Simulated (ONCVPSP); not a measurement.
# Building the ONCV potential for Pt (Z = 78) (PBE, scalar-relativistic).

* Element: platinum (Pt)
* Generator: ONCVPSP 4.0.1
* Type: optimised norm-conserving Vanderbilt (ONCV)
* Functional: PBE
* Relativity: scalar-relativistic
* Frozen core: [Kr] 4d10 4f14
* Valence charge: 18
* Reference configuration: 5s2 5p6 5d9 (charge +1)
* Partial waves: 5s: rc 0.95 bohr, ncon 5, nbas 8, qcut 5.5 1/bohr, 1 projector; 5p: rc 1.05 bohr, ncon 5, nbas 9, qcut 7.1 1/bohr, 2 projectors, debl 2.3 Ha; 5d: rc 2.10 bohr, ncon 4, nbas 9, qcut 6.1 1/bohr, 1 projector
* Local potential: polynomial inside 0.90 bohr (lpopt 3, dvloc0 1 Ha)
* Core correction: none

In the p channel the program set the typed energies aside and used -2.363, 0.250 Ha.

All-electron outer shells of the reference configuration (PBE, scalar-relativistic, ld1.x):

```csv
shell,level (eV),outermost node (bohr),outermost maximum (bohr)
4f,-78.27,–,0.38
5p,-64.30,0.53,0.98
5d,-14.30,0.57,1.26
```

Problem. Estimate the cutoffs (Ha) at which the residual kinetic energy of the hardest occupied pseudo-wave falls to 1 and 0.1 mHa per electron.

Solution. 133 Ha and 210 Ha.

Problem. Does the potential have ghost states?

Solution. Ghosts flagged at negative energy: s at -62.8 eV; GHOST(+) flagged for p at 310.7 eV. A true bound ghost makes a file unfit for plane-wave use.

Its largest configuration-test error is +2.8 meV (5s2 5p6 5d7). 2 of 4 tests not solved or not reliable.

The ONCVPSP run behind this took 2.8 s (wall time) on one thread (processor not recorded).
